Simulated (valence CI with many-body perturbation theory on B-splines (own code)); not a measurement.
**Missing levels of Ds²⁸⁺**

Method: configuration interaction combined with many-body perturbation theory (CI+MBPT): four valence electrons over a frozen Dirac-Fock core [Xe] 4f14 5d10, radial functions for each j: 7 s, 7 p, 7 d, 7 f, 4 g, 2 h, with the one-electron correlation potential Σ1 (screened to all orders), the two-electron term Σ2, the three-electron term Σ3, Breit, model QED; selected single and double excitations, second order for the rest, scaled by the run's own slope (own B-spline code, finite nucleus).

The last digits are not significant, and no measured levels were compared; by estimate large intervals hold to a few tenths of a per cent, small ones and those within an open d or f shell to about a per cent. The start configuration was taken from a lighter ion of the sequence.

| Level | E (cm⁻¹) |
| --- | --- |
| (5f5/2^4) J=4 | 0.0 |
| (5f5/2^3 6s) J=4 | 14653 |
| (5f5/2^4) J=2 | 19777 |
| (5f5/2^3 6s) J=5 | 26689 |
| (5f5/2^3 6s) J=1 | ? |
| (5f5/2^3 5f7/2) J=5 [a] | 45809 |
| (5f5/2^3 6s) J=2 [a] | 48088 |
| (5f5/2^3 5f7/2) J=4 [a] | ? |
| (5f5/2^3 6s) J=2 [b] | 58465 |
| (5f5/2^4) J=0 | 60104 |
| (5f5/2^3 5f7/2) J=1 [a] | ? |
| (5f5/2^3 5f7/2) J=6 [a] | ? |
| (5f5/2^3 6s) J=3 | 65702 |
| (5f5/2^3 5f7/2) J=3 [a] | ? |
| (5f5/2^3 5f7/2) J=7 | ? |
| (5f5/2^3 5f7/2) J=2 [a] | 68889 |
| (5f5/2^3 5f7/2) J=3 [b] | 70876 |
| (5f5/2^3 5f7/2) J=8 | 71693 |
| (5f5/2^2 5f7/2 6s) J=6 [a] | 72441 |
| (5f5/2^2 5f7/2 6s) J=5 [a] | 75217 |

Levels are named by their leading jj configuration (3d3/2^4 stands for four electrons in 3d with j = 3/2), which in mixed levels can hold well under half, so a name can repeat and another be missing. Letters in brackets count levels of one name in rising energy.

(1) The levels stand in rising order. What does the calculation give for the missing energies?

Results:

(1) (5f5/2^3 6s) J=1 43042; (5f5/2^3 5f7/2) J=4 [a] 58373; (5f5/2^3 5f7/2) J=1 [a] 61496; (5f5/2^3 5f7/2) J=6 [a] 63656; (5f5/2^3 5f7/2) J=3 [a] 67977; (5f5/2^3 5f7/2) J=7 68539.

Run time: the run behind this took 3 min of wall time on one thread of Intel Xeon at 2.3 GHz. The host was shared with other jobs.
